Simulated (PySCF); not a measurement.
Here is a job for PySCF.
```python
from pyscf import gto, scf, dft

mol = gto.M(
    atom='''
B     0.05650358    0.39417268    0.34215853
C     1.41954857   -0.13518450   -0.48372115
H     1.23896787   -1.03247355   -1.07187377
H     2.08937162   -0.36474791    0.33933365
H     1.85126810    0.63004949   -1.11693327
C    -0.56583753   -0.64972355    1.37286759
H    -0.79811715   -1.61888125    0.91410609
H    -1.49285218   -0.28887489    1.82201511
H     0.10206547   -0.85538698    2.21126460
C    -0.85670585    0.67333727   -1.03925510
H    -1.79304235    1.01427906   -0.60819344
H    -1.02816575   -0.22719148   -1.62518173
H    -0.43404466    1.44178876   -1.67467795
''',
    basis='cc-pvdz',
    charge=1,
    spin=1,
    verbose=4,
)

mf = dft.UKS(mol)
mf.xc = 'blyp'
mf = mf.density_fit(auxbasis='def2-universal-jkfit')
mf.kernel()
```

### Question
What does this run give for the <S^2>, total energy, nuclear repulsion energy, number of basis functions, Mulliken (on the basis functions themselves) charges in atom order, HOMO energy?

### Answer

| Quantity | Result |
|---|---|
| <S^2> | 0.752 |
| total energy | -144.1012 Eh |
| nuclear repulsion energy | 112.3729 Eh |
| number of basis functions | 101 |
| Mulliken (on the basis functions themselves) charges in atom order | B1 -0.08, C2 0.05, H3 0.11, H4 0.12, H5 0.09, C6 0.05, H7 0.10, H8 0.09, H9 0.09, C10 0.05, H11 0.12, H12 0.11, H13 0.09 |
| HOMO energy | -12.80 eV |

These values belong to the state on which the SCF converged, which isn't shown to be the lowest.
